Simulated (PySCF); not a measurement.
## Fr⁶⁴⁺: ionisation energy

Fr⁶⁴⁺ [Ar] 3d5 (6S) → Fr⁶⁵⁺ [Ar] 3d4 (5D), as a difference of total energies. Computed with PySCF 2.14 in an uncontracted even-tempered set (17 s from 18 bohr⁻², ratio 2.5; 13 p from 24 bohr⁻², ratio 2.5; 7 d from 24 bohr⁻², ratio 2.5; 4 f from 90 bohr⁻², ratio 2.7; 3 g from 140 bohr⁻², ratio 2.7), with the spin-free X2C one-electron Hamiltonian (Gaussian nucleus). Correlated levels: outer shells: [Ne] frozen; virtual orbitals above 40 to 60 times the deepest correlated orbital energy dropped. The calculations carry no spin-orbit coupling.

```tsv
method	ionisation energy (eV)
UHF	7269.0
LDA	7263.0
PBE	7262.6
PBE0	7264.7
r2SCAN	7265.7
revPBE	7262.6
r2SCAN0	7267.0
MP2 (outer shells)	7269.2
SCS-MP2 (outer shells)	7268.7
```

Spin-orbit coupling is strong in these open shells (close to jj coupling). The scalar numbers leave it out and a first-order estimate fails, so it can dominate the gap to the real levels.

Breit and QED terms and the two-electron picture change are absent.

For comparison: 7172 ± 24 eV (theoretical estimate listed by NIST; NIST Atomic Spectra Database, ionization energies).
